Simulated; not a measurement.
Species: In II. Configuration: [Kr] 4d10 5s2 (the NIST ground configuration). Calculated with a radial shooting solver on a logarithmic mesh with Libxc functionals: Dirac Kohn-Sham, OLYP, spin-unpolarised, spherical densities, point nucleus.

Spin-orbit splittings of the eigenvalues, e(l+1/2) - e(l-1/2), with zeta = 2 splitting/(2l+1) and mean radii in bohr:

| shell | occ. | splitting (eV) | zeta (eV) | <r> j=l-1/2 | <r> j=l+1/2 |
|---|---|---|---|---|---|
| 2p | 6 | 210.8 | 140.5 | 0.1084 | 0.1137 |
| 3p | 6 | 38.15 | 25.43 | 0.3392 | 0.3503 |
| 3d | 10 | 7.833 | 3.133 | 0.3218 | 0.3254 |
| 4p | 6 | 6.651 | 4.434 | 0.9007 | 0.9309 |
| 4d | 10 | 0.8696 | 0.3478 | 1.162 | 1.178 |

Timing: the run behind this needed 0.14 s of wall time on one thread (processor not recorded).
